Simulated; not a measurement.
All-electron atom: Sb XXXVII in [Ne] 3s2 3p3. All-electron calculation, Dirac Kohn-Sham, PBEsol, spin-unpolarised, spherical densities, point nucleus; open shells are shared between the two j in proportion to 2j + 1. Program: a radial shooting solver on a logarithmic mesh with Libxc functionals.

Unscreened Slater integrals over Kohn-Sham orbitals (eV). Large and small components are both included.

| integral | value |
|---|---|
| F0(3p3/2,3p3/2) | 84.527 |
| F2(3p3/2,3p3/2) | 42.417 |
| F0(3p3/2,3p1/2) | 85.711 |
| G2(3p3/2,3p1/2) | 42.646 |
| F0(3p3/2,3s1/2) | 83.441 |
| G1(3p3/2,3s1/2) | 53.956 |
| F0(3p3/2,2p3/2) | 111.78 |
| F2(3p3/2,2p3/2) | 28.776 |
| G0(3p3/2,2p3/2) | 11.461 |
| G2(3p3/2,2p3/2) | 12.613 |
| F0(3p1/2,3p1/2) | 86.971 |
| F0(3p1/2,3s1/2) | 84.549 |
| G1(3p1/2,3s1/2) | 53.686 |
| F0(3p1/2,2p3/2) | 114.49 |
| G2(3p1/2,2p3/2) | 12.475 |
| F0(3s1/2,3s1/2) | 82.599 |
| F0(3s1/2,2p3/2) | 108.13 |
| G1(3s1/2,2p3/2) | 11.071 |
| F0(2p3/2,2p3/2) | 231.44 |
| F2(2p3/2,2p3/2) | 110.35 |

Run time: the run behind this needed 0.09 s on one thread (processor not recorded).
